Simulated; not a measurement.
`N=C[CH2][SnH3]` and `N=CC[SiH3]` differ in one atom or group.

PBE0-D4/def2-TZVP geometries, multiplicity 1. Each molecule was computed in one conformer, which needn't be the lowest.

Elements past krypton have def2 core potentials.

| property | `N=C[CH2][SnH3]` |
| --- | --- |
| HOMO energy (ωB97M-V/def2-TZVPP) / eV | -9.82 |
| LUMO energy (PBE/def2-TZVPP) / eV | -1.44 |
| LUMO energy (B3LYP/def2-TZVPP) / eV | -0.70 |
| HOMO–LUMO gap (ωB97M-V/def2-TZVPP) / eV | 11.14 |
| HOMO–LUMO gap (PBE/def2-TZVPP) / eV | 4.59 |
| HOMO energy (B3LYP/def2-TZVPP) / eV | -7.30 |

(1) What does the change do to each property? (An estimate is asked.)

Answers

(1) Computed: 
```
                               property  `N=CC[SiH3]`  shift
  HOMO energy (ωB97M-V/def2-TZVPP) / eV         -9.97  -0.15
      LUMO energy (PBE/def2-TZVPP) / eV         -1.37   0.07
    LUMO energy (B3LYP/def2-TZVPP) / eV         -0.53   0.17
HOMO–LUMO gap (ωB97M-V/def2-TZVPP) / eV         11.81   0.67
    HOMO–LUMO gap (PBE/def2-TZVPP) / eV          4.70   0.11
    HOMO energy (B3LYP/def2-TZVPP) / eV         -7.34  -0.04
```

With PBE0 the HOMO falls by 0.06 eV and the LUMO rises by 0.15 eV, so the gap widens by about 0.21 eV. PBE moves the HOMO by -0.04 eV and ωB97M-V by -0.15 eV.

B3LYP here is the variant with VWN-RPA as its local correlation; programs differ in this.

Positive LUMOs are unbound, so they and the gaps depend on the basis.

Wall times of runs on species here (11 atoms): PBE0-D4/def2-TZVPP single point (2 runs), 2.6 to 3.1 s each on 2 to 4 threads; B97M-V/def2-TZVPP single point, 11 s on 2 threads; PBE0-D4/def2-TZVP relaxation (2 runs), 25 to 31 s each on 2 to 4 threads; PBE0-D4/def2-TZVP vibrational analysis, 2.5 min on 2 threads. They ran on Arm Neoverse V1 or Arm Neoverse V2. The hosts were shared with other jobs. The program was a development build.
